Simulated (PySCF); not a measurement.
Continuum solvent and chemical shifts

Geometry:
```csv
atom,x (Å),y (Å),z (Å)
C1,-1.176,1.866,-0.613
Si2,-0.421,0.175,-0.659
O3,1.161,0.222,-0.190
Si4,2.436,-0.719,0.328
C5,-1.314,-0.963,0.621
F6,-1.401,-0.391,1.833
F7,-2.562,-1.283,0.243
F8,-0.641,-2.119,0.783
H9,-2.231,1.828,-0.926
H10,-1.130,2.278,0.407
H11,-0.640,2.550,-1.288
H12,-0.561,-0.499,-1.981
H13,2.541,-1.948,-0.514
H14,3.679,0.090,0.192
H15,2.240,-1.105,1.754
```

GIAO PBE0/pcSseg-1 in PySCF 2.14 on one PBE0-D3(BJ)/def2-SVP conformer, non-relativistic, equivalent nuclei averaged. Solvents enter as an IEF-PCM continuum (benzene with ε = 2.3, dimethylsulfoxide with ε = 46.8) around the gas-phase geometry. Shifts are referred to TMS, CFCl3 computed in the same medium.

Gas phase, δ in ppm: C5 133.1, C1 -4.1, Si2 -12.1, Si4 -33.3, F6/F7/F8 -82.4, H13/H14/H15 5.06, H12 4.83, H9/H10/H11 0.46. Dipole moment 2.04 D.

Problem. How does each δ change in the continuum?

Solution. 
| atoms | environment | Δδ, benzene | Δδ, dimethylsulfoxide |
| --- | --- | --- | --- |
| C5 | CF3 carbon | +0.7 | +1.7 |
| C1 | methyl carbon bonded to Si | +0.2 | +0.4 |
| Si2 | silicon bonded to 2 C, O, H | +0.8 | +1.7 |
| Si4 | silicon bonded to O, 3 H | +0.1 | 0.0 |
| F6/F7/F8 | fluorine of a CF3 group | 0.0 | +0.4 |
| H13/H14/H15 | hydrogen on a silicon bonded to O | -0.02 | -0.04 |
| H12 | hydrogen on a silicon bonded to 2 C, O | +0.01 | +0.03 |
| H9/H10/H11 | hydrogen on a methyl carbon bonded to Si | +0.06 | +0.13 |

Changes are relative to the gas phase. The dipole moment becomes 2.21 D in benzene, 2.41 D in dimethylsulfoxide.

Problem. Which of the listed nuclei move most (in ppm), and what does the model miss? (N and O are left out, as their reference compounds move with the solvent too.)

Solution. C5 (CF3 carbon, +1.7 ppm) and Si2 (silicon bonded to 2 C, O, H, +1.7 ppm) in dimethylsulfoxide. A continuum only polarises the solute; specific hydrogen bonds, the anisotropy of aromatic solvents and changes of geometry or conformer are outside it.

Timing: 3 timed runs behind this (PBE0/pcSseg-1 NMR shielding; inputs of 15 atoms) needed 26 to 29 s of wall time each, on one thread of Arm Neoverse V2. The hosts were shared with other jobs, which can slow a run.
